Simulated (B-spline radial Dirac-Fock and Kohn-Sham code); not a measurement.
Magnetic form factor of the 3d shell of Bk⁷⁰⁺

System: berkelium as Bk⁷⁰⁺ in the configuration [Ar] 3d9.

Input file task.json (cfg lists n, l and occupation; rrms is the nuclear radius in fm):

```json
{"items": [{
  "Z": 97,
  "q": 70,
  "cfg": [[1, 0, 2], [2, 0, 2], [2, 1, 6], [3, 0, 2], [3, 1, 6], [3, 2, 9]],
  "A": 247,
  "rrms": 5.8153,
  "do": ["scatter"],
  "s": [0.0, 0.07, 0.08, 0.1, 0.13, 0.16, 0.21, 0.26, 0.33, 0.41, 0.51, 0.65, 0.81, 1.02, 1.28, 1.6, 2.01, 2.53, 3.17, 3.99, 5.0, 6.28, 7.89],
  "pz": [0, 0.1, 0.14, 0.2, 0.29, 0.41, 0.59, 0.84, 1.2, 1.7, 2.4, 3.5, 5.0, 7.1, 10.0, 14.0, 21.0, 29.0, 42.0, 60.0, 85.0],
  "hv_scatter": [1000, 2000, 5000, 8047.8, 20000, 30000, 100000, 1000000]
}]}
```

Run with: `python xray_run.py task.json out`

Method: Dirac-Fock densities. Computed with a radial finite-basis atomic code. ⟨j_K⟩ is the integral of the 3d radial density with the spherical Bessel function j_K(4πsr), s = sin θ/λ.

```
s (Å⁻¹)    ⟨j0⟩    ⟨j2⟩    ⟨j4⟩
      0  1.0000  0.0000  0.0000
   0.07  0.9994  0.0003  0.0000
   0.08  0.9992  0.0003  0.0000
    0.1  0.9987  0.0005  0.0000
   0.13  0.9978  0.0009  0.0000
   0.16  0.9966  0.0013  0.0000
   0.21  0.9942  0.0023  0.0000
   0.26  0.9911  0.0035  0.0000
   0.33  0.9857  0.0057  0.0000
   0.41  0.9780  0.0087  0.0000
   0.51  0.9662  0.0134  0.0001
   0.65  0.9457  0.0214  0.0002
   0.81  0.9170  0.0326  0.0005
   1.02  0.8717  0.0498  0.0011
   1.28  0.8055  0.0742  0.0026
    1.6  0.7132  0.1065  0.0058
```

Radial moments of the shell: ⟨r²⟩ = 0.01792, ⟨r⁴⟩ = 0.0005423, ⟨r⁶⟩ = 2.485e-05 in powers of bohr.
